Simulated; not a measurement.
All-electron atom: Tb in [Xe] 4f9 6s1.5 6p0.5 (fractional occupations, a model configuration).

All-electron calculation, Dirac Kohn-Sham, PBE, spin-unpolarised, spherical densities, finite nucleus; open shells are shared between the two j in proportion to 2j + 1; Fermi nuclear charge, rms radius 5.06 fm. Program: a radial shooting solver on a logarithmic mesh with Libxc functionals.

Energy parts (eV):
total: -318860.17
kinetic: 348667.16
electron-nucleus: -784861.64
Hartree: 124333.02
exchange-correlation: -6998.71

Orbitals (lengths in bohr, moments of r in powers of bohr; r(90%) holds 90 % of the orbital's charge):
| orbital | occ. | eigenvalue (eV) | <r^4> | r(90%) |
|---|---|---|---|---|
| 1s1/2 | 2 | -51796.21 | 1.064e-06 | 0.0389 |
| 2s1/2 | 2 | -8582.512 | 0.0001675 | 0.142 |
| 2p1/2 | 2 | -8156.563 | 0.0001034 | 0.125 |
| 2p3/2 | 4 | -7409.989 | 0.0001370 | 0.134 |
| 3s1/2 | 2 | -1904.066 | 0.006466 | 0.351 |
| 3p1/2 | 2 | -1718.726 | 0.005859 | 0.344 |
| 3p3/2 | 4 | -1564.602 | 0.007233 | 0.362 |
| 3d3/2 | 4 | -1245.143 | 0.005196 | 0.334 |
| 3d5/2 | 6 | -1211.517 | 0.005545 | 0.339 |
| 4s1/2 | 2 | -377.6564 | 0.1597 | 0.778 |
| 4p1/2 | 2 | -305.0180 | 0.1814 | 0.805 |
| 4p3/2 | 4 | -270.7128 | 0.2241 | 0.848 |
| 4d3/2 | 4 | -151.0778 | 0.3211 | 0.929 |
| 4d5/2 | 6 | -144.8816 | 0.3442 | 0.945 |
| 5s1/2 | 2 | -48.1260 | 5.905 | 1.92 |
| 5p1/2 | 2 | -28.6471 | 10.40 | 2.21 |
| 5p3/2 | 4 | -24.2752 | 13.78 | 2.37 |
| 4f5/2 | 3.85714 | -4.1767 | 4.836 | 1.57 |
| 6s1/2 | 1.5 | -4.1119 | 592.5 | 6.10 |
| 4f7/2 | 5.14286 | -3.3922 | 5.877 | 1.62 |
| 5d3/2 | 0 | -1.9481 | 408.2 | 5.43 |
| 5d5/2 | 0 | -1.7462 | 498.0 | 5.71 |
| 6p1/2 | 0.166667 | -1.6540 | 2178 | 8.44 |
| 6p3/2 | 0.333333 | -1.4345 | 2822 | 9.01 |

The highest occupied level is 6p3/2 at -1.435 eV. The configuration is held as typed, so some empty levels lie below it. The density falls to 0.001 e/bohr^3 at r = 5.24 bohr. The electron density at the nucleus is 6.867e+05 e/bohr^3. Summed over all electrons, <r^2> = 88.37 bohr^2, which gives a Langevin (diamagnetic) susceptibility term of -70 x 10^-6 cm^3/mol.

Timing: the calculation behind this took 0.16 s (wall time) on one thread (processor not recorded).
